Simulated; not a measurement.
This geometry of CH$_{6}$BNSi (10 atoms, charge 0, multiplicity 1) is a first-order saddle point.

Level of theory: RHF/STO-3G.

```xyz
10
Properties=species:S:1:pos:R:3
N -0.250 1.579 0.251
C 0.320 0.256 0.325
B -0.501 -1.002 0.763
Si 0.338 -1.138 -0.909
H 0.086 2.259 -0.417
H -1.044 1.844 0.819
H 1.291 0.221 0.831
H -1.317 -1.258 1.538
H -0.461 -1.101 -2.084
H 1.620 -1.711 -1.115
```

Question: Which two structures does it join? (They come from a converged band through this point; their orientation in space is the band's.)

Answer: No bond is made or broken. The height of N1 over the plane of its neighbours goes from -0.43 to 0.43 Å.

Initial state:

```xyz
10
Properties=species:S:1:pos:R:3
N -0.496 1.505 0.069
C 0.259 0.249 0.301
B -0.553 -1.032 0.732
Si 0.328 -1.136 -0.922
H 0.142 2.180 -0.388
H -0.697 1.933 0.990
H 1.186 0.373 0.861
H -1.291 -1.345 1.563
H -0.399 -1.032 -2.137
H 1.604 -1.745 -1.067
```

Final state:

```xyz
10
Properties=species:S:1:pos:R:3
N -0.214 1.638 0.489
C 0.318 0.255 0.404
B -0.477 -1.018 0.824
Si 0.290 -1.079 -0.892
H 0.313 2.224 -0.183
H -1.179 1.637 0.116
H 1.308 0.223 0.859
H -1.274 -1.321 1.603
H -0.564 -0.978 -2.023
H 1.562 -1.633 -1.194
```

Question: How far does it lie above each of them?

Answer: 0.45 eV above the first and 0.36 eV above the second. This is the barrier of this one path; another mechanism may lie lower. Limits of this set-up: minimal basis.

Time of the run: 42 s on 1 thread of Arm Neoverse V1, with other jobs on the host, peak memory 0.08 GiB.
